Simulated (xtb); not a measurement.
C₃H₉OSi, doublet, geometry from GFN2-xTB, atoms displaced at random by about 0.06 Å a coordinate; GFN2-xTB (xtb 6.7.1).

Starting point, a job that works:

Here is a job for xtb.
```
$ xtb mol.xyz --gfn 2 --chrg 0 --uhf 1 --ohess --json

# file mol.xyz
14

C      0.63731105     1.41395675    -0.99567011
Si     0.04057700     0.02925662    -0.04086482
C     -1.41034352    -0.79475808    -0.84634164
C      1.42246971    -1.13116146     0.21266742
O     -0.28295888     0.57702209     1.56922940
H      0.67261253     2.47703703    -0.60265092
H      0.79821647     1.35973129    -1.98452650
H     -2.30271125     0.01587585    -1.11038102
H     -1.87235693    -1.61643807    -0.33004734
H     -1.14246534    -1.20051836    -1.77838381
H      0.93955864    -1.98611654     0.70512772
H      2.23782399    -0.73242619     0.73113247
H      1.71987587    -1.54387282    -0.79602991
H     -1.10683313     1.06063856     1.73443406
```

It converges to -16.74849 Eh.

Edit:
```diff
-$ xtb mol.xyz --gfn 2 --chrg 0 --uhf 1 --ohess --json
+$ xtb mol.xyz --gfn 3 --chrg 0 --uhf 1 --ohess --json
```

Question: What happens when this is run?

Answer: --gfn 3 names no method. The program accepts it and gives the same energy as the correct input, -16.74849 Eh, so here the slip does no harm.

Edit:
```diff
-$ xtb mol.xyz --gfn 2 --chrg 0 --uhf 1 --ohess --json
+$ xtb mol.xyz --gfn 2 --chrg 0 --uhf 1 --ohess --solvent --json
```

Question: What does the program do after this edit?

Answer: An option is misspelt. The program ignores the option; the run is otherwise unchanged.

Edit:
```diff
-$ xtb mol.xyz --gfn 2 --chrg 0 --uhf 1 --ohess --json
+$ xtb mol.xyz --gfn 2 --chrg 0 --uhf 1 --ohess --iterations 3 --json
```

Question: Predict the outcome of the edited job.

Answer: --iterations 3 is too few SCF cycles. The run doesn't converge: `-1- scf: Self consistent charge iterator did not converge`.
